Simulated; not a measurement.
**Abstraction of H: C2H7FSi + C3H3 → C2H6FSi + C3H4**

Gas-phase species: C2H7FSi `CC[SiH2]F`, singlet; C3H3 (propargyl radical) `[CH]=C=C`, doublet; C2H6FSi `[CH2]C[SiH2]F`, doublet; C3H4 `C#CC`, singlet. A radical takes H: the energy is the difference in strength between two C–H bonds in different surroundings.

Shapes, held fixed at every level: PBE0-D4/def2-TZVP. Flexible molecules stand in one conformer, not always the lowest. Programs: an electronic-structure code. The zero-point and thermal change to 298 K, harmonic and unscaled (PBE0-D4/def2-TZVP), is +0.6 kJ/mol.

| level | kind | ΔH(298 K) (kJ/mol) | core time (sum over the molecules) |
| --- | --- | --- | --- |
| HF/def2-SVP | Hartree–Fock | +43.1 | – |
| HF/def2-TZVPP | Hartree–Fock | +39.7 | – |
| B3LYP-D4/def2-TZVPP | global hybrid | +38.1 | 45 s |
| PBE0-D4/def2-TZVPP | global hybrid | +34.7 | 36 s |
| r2SCAN0-D4/def2-TZVPP | global hybrid | +36.4 | 61 s |
| wB97M-V/def2-TZVPP | range-separated hybrid | +31.5 | 2.1 min |
| wB97X-V/def2-TZVPP | range-separated hybrid | +32.0 | 91 s |
| B2PLYP/def2-TZVPP | double hybrid | +30.3 | 57 s |

B2PLYP/def2-TZVPP gives ΔH(298 K) = +30.3 kJ/mol; the levels span +30.3 to +43.1. The median of the levels is +35.6. No measured value is set beside it here. Spin contamination: C3H3 (⟨S²⟩ up to 0.96). Open shells run unrestricted. Core time is wall time times threads, on shared x86 and Arm servers, and rough.

Run times: 36 timed runs behind this (inputs of 6 to 11 atoms) took 0.45 s to 7 min of wall time each (median 5.4 s), on 2 to 4 threads of various AMD EPYC and Arm Neoverse processors, plus one NVIDIA H100 GPU for 2 of the runs. The hosts and some GPUs were shared, so the times are rough. The program was a development build.
